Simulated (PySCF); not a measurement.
Labels have come off several samples. The candidates:

A. SMILES C#C[C@](C)(N[SiH3])C(=C)C
B. `O([SiH3])C=C1CC1`
C. SMILES C=C/C(OC)=P\C1CC1
D. `C1(C(C)C)=C(C=C)[P@H]1=O`

Spectrum 1. ¹H NMR (400 MHz, computed): δ 7.59 (m, 1H), 5.93 (m, 1H), 5.39 (m, 1H), 4.11 (s, 3H), 1.11 (m, 1H), 0.98 (m, 2H), 0.49 (m, 2H). ¹³C{¹H} NMR (computed): δ 224.5 (C), 137.5 (CH), 119.9 (CH2), 59.6 (CH3), 9.0 (CH2), 8.8 (CH).

Spectrum 2. ¹H NMR (400 MHz, computed): δ 6.24 (br s, 1H), 5.47 (br s, 1H), 4.35 (s, 3H), 2.09 (s, 1H), 2.01 (s, 3H), 1.58 (s, 3H), 0.45 (br s, 1H). ¹³C{¹H} NMR (computed): δ 152.8 (C), 124.4 (CH2), 93.2 (C), 80.4 (CH), 55.4 (C), 34.1 (CH3), 19.0 (CH3).

Spectrum 3. ¹H NMR (400 MHz, computed): δ 6.91 (s, 1H), 5.03 (s, 3H), 1.22 (m, 2H), 1.21 (m, 2H). ¹³C{¹H} NMR (computed): δ 137.7 (CH), 108.1 (C), 5.6 (CH2), 4.9 (CH2).

Spectrum 4. ¹H NMR (400 MHz, computed): δ 7.72 (m, 1H), 6.98 (m, 1H), 6.19 (m, 1H), 6.14 (m, 1H), 3.10 (m, 1H), 1.34 (d, 3H), 1.13 (d, 3H). ¹³C{¹H} NMR (computed): δ 176.9 (C), 161.6 (C), 137.4 (CH2), 129.8 (CH), 32.4 (CH), 24.6 (CH3), 22.9 (CH3).

Computational details: geometry: GFN2-xTB, shieldings: GIAO PBE0/pcSseg-1, in PySCF 2.14 (no solvent, no relativistic terms, one averaged value for each set of equivalent atoms, single conformer).

Scale: ¹H (31.72 ppm) and ¹³C (186.93 ppm) against TMS (reference shieldings calculated alike). Splittings of carbon signals by F and P are missing where no couplings were computed. Where no couplings were computed, multiplicities follow the n + 1 count of equivalent neighbours, and m marks all less simple cases (inequivalent or close neighbours, rings, F or P nearby). Shifts are as computed. Against solution values, carbons near 30 ppm lie about +3 ppm off and those near 130 ppm about +5 ppm. Of 1211 compounds with measured shifts, 218 miss one by over three times the rms of a fit or turn the order of signals round; such compounds aren't used in these exercises. OH and NH positions are gas-phase values without hydrogen bonding to other molecules.

Q: Which spectrum belongs to which compound?

A: 1–C, 2–A, 3–B, 4–D.

- Spectrum 1 (C): 6 ¹³C signals; δC 137.5 is an alkene CH; δC 119.9 is a terminal =CH2 carbon.
- Spectrum 2 (A): 7 ¹³C signals; δC 152.8 is a fully substituted alkene carbon; δC 124.4 is a terminal =CH2 carbon.
- Spectrum 3 (B): 4 ¹³C signals; δC 137.7 is an alkene carbon bearing oxygen; δC 108.1 is a β carbon of an enol-ether or enamine type C=C.
- Spectrum 4 (D): 7 ¹³C signals; δC 161.6 is a fully substituted alkene carbon; δC 137.4 is a terminal =CH2 carbon.

Cost: 4 timed runs behind this (PBE0/pcSseg-1 NMR shielding; inputs of 14 to 22 atoms) took 23 s to 2.6 min of wall time each, on one thread of various Arm Neoverse and Intel Xeon processors (where recorded). Some hosts were shared, so the times are rough.
